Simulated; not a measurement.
Computed with an electronic-structure code on PBE0-D4/def2-TZVP structures; ΔE is electronic, products minus reactants. CCSD(T)/CBS is the MP2 limit (def2-TZVPP, def2-QZVPP) plus CCSD(T) − MP2 in def2-TZVPP, frozen cores. Functionals use def2-TZVPP. B3LYP here is the variant with VWN-RPA as its local correlation; programs differ in this. Each species was taken in one conformer, which may not be the lowest.

Consider the formal exchange of groups at a B–N bond: `BNCCN` + `C[SiH](C)CO` → `B[SiH](C)CO` + `CNCCN`.

```tsv
level	ΔE (kcal/mol)	difference from CCSD(T)/CBS
PBE0-D4	60.2	-0.9
B3LYP-D4	61.3	0.2
ωB97X-V	59.7	-1.4
ωB97M-V	62.4	1.3
B2PLYP	62.0	0.9
PBE	59.9	-1.2
r2SCAN	61.6	0.5
PBE0	60.2	-0.9
B3LYP	61.3	0.2
HF/def2-TZVPP	58.6	-2.5
MP2/def2-TZVPP	63.2	2.1
CCSD/def2-TZVPP	60.3	-0.8
CCSD(T)/def2-TZVPP	60.7	-0.4
HF/def2-QZVPP	58.7	-2.4
MP2/def2-QZVPP	63.5	2.4
HF/CBS(def2)	58.7	-2.4
CCSD(T)/CBS	61.1	0
```

Largest T1 diagnostic among the species: 0.011.

In def2-TZVPP, CCSD(T) changes the Hartree–Fock value by +2.1 kcal/mol (the triples alone add +0.4 kcal/mol) and MP2 changes it by +4.6 kcal/mol.

CCSD(T)/CBS has its own doubt, a few kJ/mol and more with outer-core shells, so smaller differences from it don't rank the levels.

Wall times of runs on species here (14 to 15 atoms): PBE0-D4/def2-TZVPP single point (4 runs), 2.5 to 4.1 s each; CCSD(T)/def2-TZVPP single point (4 runs), 2.8 to 18 min each. They ran on 4 threads of various AMD EPYC and Arm Neoverse processors. The hosts were shared, so the times are rough. The program was a development build.
